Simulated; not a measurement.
Reactions of CH$_{7}$BSSi, SMILES `BS[SiH2]C`.

Program: an electronic-structure code. Geometries: PBE0-D4/def2-TZVP. ΔE: electronic, gas phase. CBS: MP2 limit from def2 TZ/QZ plus the TZ coupled-cluster correction, frozen cores. This one scheme is used for every species. Open shells (•) are unrestricted, without spin–orbit coupling. For Se outer-core shells are correlated without core-valence functions, which leaves a few kJ/mol of doubt a bond. Scalar relativity is left out up to krypton. Each species was taken in one conformer, which may not be the lowest.

Order these by ΔE at CCSD(T)/CBS, lowest first. (An estimate is asked.)
A. `BS[SiH2]C` + `OC(F)(F)F` → `C[SiH2]OC(F)(F)F` + `BS`
B. `BS[SiH2]C` → `BSC` + `[SiH2]`
C. `BS[SiH2]C` + `O[SiH2]F` → `C[SiH2]O[SiH2]F` + `BS`
D. `BS[SiH2]C` + `OC(F)F` → `C[SiH2]OC(F)F` + `BS`
E. `BS[SiH2]C` → `BC[SiH2]S`
F. `BS[SiH2]C` + `OC[SeH]` → `C[Se]CO` + `BS[SiH3]`
G. `BS[SiH2]C` + disilane → `BS[SiH2][SiH2][SiH3]` + CH₄
H. `BS[SiH2]C` → `[BH2]`• + `C[SiH2][S]`•

C (-57.6 kJ/mol), A (-41.0 kJ/mol), D (-31.5 kJ/mol), G (-14.5 kJ/mol), F (+39.8 kJ/mol), E (+76.3 kJ/mol), B (+337.0 kJ/mol), H (+483.4 kJ/mol).

Largest T1 diagnostic: 0.015, for `BS[SiH2][SiH2][SiH3]`.

Wall times of runs on species here: PBE0-D4/def2-TZVP vibrational analysis (16 runs), 0.9 s to 5.1 min each. They ran on 2 to 4 threads of various AMD EPYC, Arm Neoverse and Intel Xeon processors (where recorded). Some shared hosts; development build.
